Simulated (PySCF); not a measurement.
A mixed set of molecules. Method: PySCF 2.14.0, density-fitted response routines, TDDFT CAM-B3LYP/def2-SVPD, vertical, gas phase, core orbitals frozen in the response. Geometries: GFN2-xTB; one conformer of each isolated species. Triplets are in the Tamm–Dancoff approximation. 'Strongest' means the level of largest summed f among the lowest 8 singlets; it needn't be the same kind of state in each.

Question: Rank by computed lowest triplet energy, lowest first.
A. `C(#N)C(OC)OC`
B. `C=C(NC=O)OC`
C. `[H]/N=C\CCC(=O)O`
D. `C#CC(=O)C(=C)C=O`
E. `C(F)(F)(SC1CC1)F`
F. `O=C1C=CC=CC1=O`
G. `C(#C)C1=C[SiH2][C@@H]1C`

Answer: F (1.58 eV), D (2.93 eV), G (3.38 eV), B (4.19 eV), C (4.37 eV), E (5.07 eV), A (6.40 eV).

```tsv
SMILES	T1 (eV)	LUMO (eV)	f (strongest)	f (S1)	S1 (eV)	S1 mainly
O=C1C=CC=CC1=O	1.58	-2.83	0.09	0.000	2.04	H→L (96%)
C#CC(=O)C(=C)C=O	2.93	-1.88	0.24	0.000	3.36	H→L (74%)
C#CC1=C[SiH2][C@@H]1C	3.38	-0.07	0.25	0.000	5.23	H-1→L (71%)
C=C(NC=O)OC	4.19	0.92	0.18	0.001	5.45	H-1→L (91%)
[H]/N=C\CCC(=O)O	4.37	0.63	0.05	0.002	5.19	H→L (48%)
FC(F)(F)SC1CC1	5.07	0.86	0.07	0.000	5.61	H→L (86%)
COC(C#N)OC	6.40	0.93	0.02	0.005	7.58	H→L (34%)
```

H and L stand for HOMO and LUMO.

Cost: 7 timed runs behind this (TDDFT CAM-B3LYP/def2-SVPD; inputs of 12 to 15 atoms) took 25 to 77 s of wall time each (median 66 s), on one thread of AMD EPYC 7B13 or Arm Neoverse N1 (where recorded). Some hosts were shared with other jobs, which can slow a run.
